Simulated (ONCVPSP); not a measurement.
## Debugging a pseudopotential input (Fr (Z = 87), ONCVPSP 4.0.1)

Command:

```bash
oncvpsp.x < Fr.dat > Fr.out
```

Input:

```
# ATOM AND REFERENCE CONFIGURATION
# atsym  z   nc   nv     iexc    psfile
  Fr 87.00   15    1        4      upf
#
#   n    l    f
    1    0    2.00
    2    0    2.00
    2    1    6.00
    3    0    2.00
    3    1    6.00
    3    2   10.00
    4    0    2.00
    4    1    6.00
    4    2   10.00
    4    3   14.00
    5    0    2.00
    5    1    6.00
    5    2   10.00
    6    0    2.00
    6    1    6.00
    7    0    1.00
#
# PSEUDOPOTENTIAL AND OPTIMIZATION
# lmax
    2
#
#   l,   rc,      ep,       ncon, nbas, qcut
    0    3.85    0.00    4    7    1.40
    1    3.75    0.34    4    7    2.00
    2    3.25    0.17    7    9    2.90
#
# LOCAL POTENTIAL
# lloc, lpopt,  rc(5),   dvloc0
    4    1    2.60    2.00
#
# VANDERBILT-KLEINMAN-BYLANDER PROJECTORs
# l, nproj, debl
    0    2    2.30
    1    2    0.40
    2    1    4.00
#
# MODEL CORE CHARGE
# icmod, fcfact, rcfact
    3    5.50    1.80
#
# LOG DERIVATIVE ANALYSIS
# epsh1, epsh2, depsh
   -2.00    5.00    0.02
#
# OUTPUT GRID
# rlmax, drl
    6.00    0.01
#
# TEST CONFIGURATIONS
# ncnf
    2
# nvcnf
#   n    l    f
    1
    7    0    0.50
#
    2
    7    0    0.00
    7    1    1.00
#
```

This is an input that runs to its end, with one change: ncon of l = 2 set to 7. The unchanged file is no sound one. Note: ghosts flagged at negative energy: p at -12.0 eV; GHOST(+) flagged for s at 47.7 eV. A true bound ghost makes a file unfit for plane-wave use.

How does the run end?

The program refuses the input: "test_data: must have 3 <= ncon <= 5, l= 2".

```
ONCVPSP  (Optimized Norm-Conservinng Vanderbilt PSeudopotential)
scalar-relativistic version 4.0.1

test_data: must have 3 <= ncon <= 5, l=   2
ERROR: test_data found   1 ERROR; stopping
```
